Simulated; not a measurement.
Reaction (formal exchange of groups at a Ge–Si bond): `CS[SiH2][GeH3]` + `C=C[SiH3]` → `C=[C]([SiH3])[GeH3]` + `CS[SiH3]`

Isolated molecules relaxed with PBE0-D4/def2-TZVP; ΔE leaves out vibrations. CBS: MP2 limit from def2 TZ/QZ plus the TZ coupled-cluster correction, frozen cores. Functionals use def2-TZVPP. For Ge outer-core shells are correlated without core-valence functions, which leaves a few kJ/mol of doubt a bond. Scalar relativity is left out up to krypton. One conformer a species, not always the lowest.

`CS[SiH2][GeH3]`:

```xyz
12

C     0.088   -0.146    2.116
S    -0.798    1.218    1.309
Si    0.148    1.190   -0.599
Ge   -0.278   -0.834   -1.782
H    -0.087   -1.091    1.603
H    -0.305   -0.217    3.129
H     1.158    0.058    2.164
H     1.620    1.377   -0.454
H    -0.423    2.344   -1.340
H    -1.778   -0.969   -2.087
H     0.154   -2.055   -0.950
H     0.502   -0.873   -3.109
```

`C=C[SiH3]`:

Cartesian coordinates in Å:
```
C -0.051 -0.281 1.518
C 0.561 0.181 0.431
Si -0.200 0.125 -1.265
H -1.042 -0.723 1.470
H 0.408 -0.241 2.502
H 1.554 0.612 0.546
H -0.335 1.495 -1.830
H -1.544 -0.504 -1.171
H 0.649 -0.663 -2.200
```

`C=[C]([SiH3])[GeH3]`:

Z-matrix (Å, degrees):
```
Si
C 1 1.862
H 1 1.488 2 110.4
H 1 1.488 2 110.4 3 -118.7
H 1 1.488 2 109.7 3 120.7
Ge 2 1.949 1 120.6 3 59.6
C 2 1.334 1 120.3 3 -120.4
H 6 1.539 2 108.5 1 179.9
H 6 1.539 2 110.3 1 -59.8
H 6 1.539 2 110.3 1 59.6
H 7 1.089 2 122.7 1 180.0
H 7 1.089 2 122.0 1 -0.0
```

`CS[SiH3]`:

Z-matrix (Å, degrees):
```
C
S 1 1.816
H 1 1.090 2 106.8
H 1 1.090 2 111.1 3 118.6
H 1 1.090 2 111.1 3 -118.6
Si 2 2.124 1 99.1 3 -180.0
H 6 1.483 2 106.4 1 179.9
H 6 1.488 2 111.1 1 60.0
H 6 1.488 2 111.1 1 -60.2
```

CCSD(T)/CBS gives +25.4 kJ/mol.

Question: Another level gave +34.8 kJ/mol. Which?
A. PBE0-D4/def2-TZVPP
B. CCSD(T)/def2-TZVPP
C. ωB97X-V/def2-TZVPP
D. MP2/def2-TZVPP

Answer: A. PBE0-D4 34.8, ωB97X-V 27.0, MP2/def2-TZVPP 17.4, CCSD(T)/def2-TZVPP 22.6 kJ/mol.

Largest T1 diagnostic among the species: 0.012.

CCSD(T)/CBS has its own doubt, a few kJ/mol and more with outer-core shells, so smaller differences from it don't rank the levels.

Wall-clock times of runs on species here (9 to 12 atoms): PBE0-D4/def2-TZVPP single point (4 runs), 1.2 to 3.7 s each; wB97X-V/def2-TZVPP single point (4 runs), 3.5 to 9 s each; PBE0-D4/def2-TZVP relaxation (4 runs), 6.5 to 93 s each; CCSD(T)/def2-TZVPP single point (4 runs), 16 s to 3.4 min each; PBE0-D4/def2-TZVP vibrational analysis (3 runs), 39 s to 1.7 min each. They ran on 2 to 4 threads of Arm Neoverse V2 or Intel Xeon 6975P-C (where recorded). Some hosts were shared, and the program was a development build.
